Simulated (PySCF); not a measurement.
tert-butanol (C4H10O), singlet, at a GFN2-xTB geometry. Base run: B3LYP/6-31G, polarisability (PySCF).

Input for PySCF:
```python
from pyscf import gto, scf, dft
from pyscf.prop import polarizability

mol = gto.M(
    atom='''
C    -0.07779317   -1.37563251   -0.64211986
C    -0.00868010    0.00183704    0.02847982
C    -0.51968910    1.07985272   -0.93518759
C     1.42399412    0.31134538    0.46148646
O    -0.78577437    0.00390224    1.21750829
H     0.56736787   -1.40496201   -1.51572691
H     0.24273921   -2.14389073    0.05758694
H    -1.09684847   -1.59748936   -0.95643204
H    -0.51190824    2.04946242   -0.44289927
H     0.11131488    1.12918985   -1.81818369
H    -1.53907142    0.85981306   -1.24971666
H     2.08675530    0.32795690   -0.39866324
H     1.76498113   -0.44466071    1.16326041
H     1.45509225    1.27730030    0.95774046
H    -1.70121803   -0.18835347    0.98701467
''',
    basis='6-31g',
    verbose=4,
)

mf = dft.RKS(mol)
mf.xc = 'b3lyp'
mf.kernel()
alpha = mf.Polarizability().polarizability()[2, 2]
print('alpha_zz =', alpha)
```

Each row names what was changed in the base input (with any setting that the change needs).

```
change                                         alpha_zz (bohr³)  basis functions  core-seconds (rough)
---------------------------------------------  ----------------  ---------------  --------------------
base                                                      44.27               65                    20
functional = camb3lyp                                     43.63               65                    50
basis = 6-31+G*                                           51.90              110                    50
finite field (a.u.) = 0.005; conv_tol = 1e-11             44.27               65                    20
finite field (a.u.) = 2e-4; conv_tol = 1e-6               55.02               65                    10
finite field (a.u.) = 0.05; conv_tol = 1e-11              44.60               65                    30
functional = pbe                                            ___               65                    20
basis = 6-31G*                                            44.84               90                    30
finite field (a.u.) = 2e-4; conv_tol = 1e-11              44.27               65                    20
functional = pbe0                                         44.26               65                    20
basis = def2-SVP                                          46.56              120                    50
basis = cc-pVDZ                                             ___              120                    50
```

### Question
Complete the blanks.

### Answer

- functional = pbe, alpha_zz (bohr³): 45.25
- basis = cc-pVDZ, alpha_zz (bohr³): 47.48

Finite-field rows take the second difference of the energy in a field along z; a small field with loose convergence shows SCF noise divided by the square of the field, and a large one adds hyperpolarisability.
